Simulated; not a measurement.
All-electron atom: Bi2+ in [Hg] 6p1. Method: Dirac Kohn-Sham, exchange-only PBE, spin-unpolarised, spherical densities, finite nucleus; open shells fill j = l - 1/2 first; Fermi nuclear charge, rms radius 5.5211 fm; computed with a radial shooting solver on a logarithmic mesh with Libxc functionals.

Radial electron density D(r) = 4 pi r^2 rho(r):

r (bohr)   D(r) (e/bohr)
0.0006051          6.442
0.0008201          10.13
0.001111           15.70
0.001506           23.88
0.002041           35.47
0.002767           51.02
0.00378            70.87
0.005123           92.09
0.006943           111.0
0.009409           121.7
0.01275            120.4
0.01728            111.3
0.02342            109.7
0.03174            128.5
0.04302            153.2
0.0583             149.6
0.07965            125.7
0.108              135.1
0.1463             145.4
0.1983             102.3
0.2687             87.07
0.3642             99.01
0.4936             62.52
0.6689             31.97
0.9066             24.57
1.229              14.80
1.665              6.549
2.275              2.497
3.083             0.7187
4.178             0.1146
5.663           0.007422
7.675          0.0001365

D(r) has 4 maxima, at r = 0.0105, 0.0485, 0.135, 0.344 bohr, and minima at 0.0209, 0.0863, 0.246 bohr, inside which lie 2.04, 11.00, 30.13 electrons.

The run behind this took 0.16 s of wall time on one thread (processor not recorded).
